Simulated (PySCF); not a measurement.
Choosing a molecule for a target property.

All species are isolated and taken at one optimised geometry, non-relativistic unless stated. Electronic properties by PySCF.

Dipoles, sizes and rotational constants follow the conformer. The torsions of the flexible species, by atom-mapped SMILES:
- `[CH2:1]=[CH:2][C@@H:3]([CH2:4][CH3:5])[C:6]([NH2:7])=[O:8]`: C1–C2–C3–C4 129°, C2–C3–C4–C5 -170°, C2–C3–C6–N7 84°, H–N7–C6–C3 -174°, H–N7–C6–C3 -6°
- `[CH3:1][O:2][Si@@H:3]([O:4][CH:5]([CH3:6])[CH3:7])[SiH2:8][Cl:9]`: C1–O2–Si3–O4 53°, O2–Si3–O4–C5 169°, Si3–O4–C5–C6 135°, O2–Si3–Si8–Cl9 -179°
- `[F:1]/[CH:2]=[C:3](/[CH2:4][C:5]([F:6])([F:7])[F:8])[CH:9]([F:10])[F:11]`: C2–C3–C4–C5 0°, C3–C4–C5–F6 -60°, C2–C3–C9–F10 122°
- `[CH2:1]=[C:2]([SiH2:3][O:4][C:5]([CH3:6])=[S:7])[S:8][SiH3:9]`: C1–C2–Si3–O4 -11°, C2–Si3–O4–C5 75°, Si3–O4–C5–C6 180°, C1–C2–S8–Si9 -19°
- `[CH3:1][CH2:2][C@H:3]([C:4]#[O+:5])[C:6]([CH3:7])=[S:8]`: C1–C2–C3–C4 -166°, C2–C3–C6–C7 -151°
- `[CH2:1]=[C:2]=[C:3]([CH2:4][CH2:5][CH3:6])[C:7](=[O:8])[C:9]([F:10])([F:11])[F:12]`: C2–C3–C4–C5 -97°, C3–C4–C5–C6 -178°, C2–C3–C7–O8 -178°, C3–C7–C9–F10 59°

The conformers of `[SiH3]S/C=C\[Si@@H]1OCCS1` and `CC(C)[Si@@H]1CC[Si@H](C)O1` aren't listed.

Task: Wanted: smallest rotational constant between 0.7 GHz and 1 GHz (GFN2-xTB) and dipole moment above 4 D (PBE0/pcSseg-1), at GFN2-xTB geometries. Which candidate meets both?
A. `C=C[C@@H](CC)C(N)=O`
B. `O=C1OCc2ccccc21`
C. `C=C([SiH2]OC(C)=S)S[SiH3]`
D. `CO[Si@@H](OC(C)C)[SiH2]Cl`
E. `F/C=C(/CC(F)(F)F)C(F)F`

Result: B. Computed values:
```csv
species,smallest rotational constant,dipole moment
C=C([SiH2]OC(C)=S)S[SiH3],0.351 GHz,1.77 D
CO[Si@@H](OC(C)C)[SiH2]Cl,0.470 GHz,2.34 D
F/C=C(/CC(F)(F)F)C(F)F,0.564 GHz,0.58 D
O=C1OCc2ccccc21,0.878 GHz,5.24 D
C=C[C@@H](CC)C(N)=O,1.209 GHz,3.36 D
```

Task: Wanted: HOMO–LUMO gap above 7.3 eV (PBE0/pcSseg-1) and HOMO energy above -7.9 eV (PBE0/pcSseg-1), at GFN2-xTB geometries. Which candidate meets both?
A. `C=C[C@@H](CC)C(N)=O`
B. `O=C1OCC2=CC=CC=C12`
C. `[SiH3]S/C=C\[Si@@H]1OCCS1`
D. `C=C=C(CCC)C(=O)C(F)(F)F`
E. `F/C=C(/CC(F)(F)F)C(F)F`
F. `CC(C)[Si@@H]1CC[Si@H](C)O1`
G. `CC[C@H](C#[O+])C(C)=S`

Result: F. Computed values:
| species | HOMO–LUMO gap | HOMO energy |
| --- | --- | --- |
| CC[C@H](C#[O+])C(C)=S | 3.83 eV | -11.57 eV |
| [SiH3]S/C=C\[Si@@H]1OCCS1 | 5.68 eV | -6.55 eV |
| C=C=C(CCC)C(=O)C(F)(F)F | 5.78 eV | -8.04 eV |
| O=C1OCC2=CC=CC=C12 | 6.31 eV | -7.84 eV |
| C=C[C@@H](CC)C(N)=O | 7.01 eV | -7.15 eV |
| F/C=C(/CC(F)(F)F)C(F)F | 7.69 eV | -8.31 eV |
| CC(C)[Si@@H]1CC[Si@H](C)O1 | 8.67 eV | -7.67 eV |

Cost: 9 timed runs behind this (PBE0/pcSseg-1 NMR shielding; inputs of 15 to 25 atoms) needed 23 s to 3.5 min of wall time each (median 65 s), on one thread of various Arm Neoverse and Intel Xeon processors (where recorded). Some hosts were shared, so the times are rough.
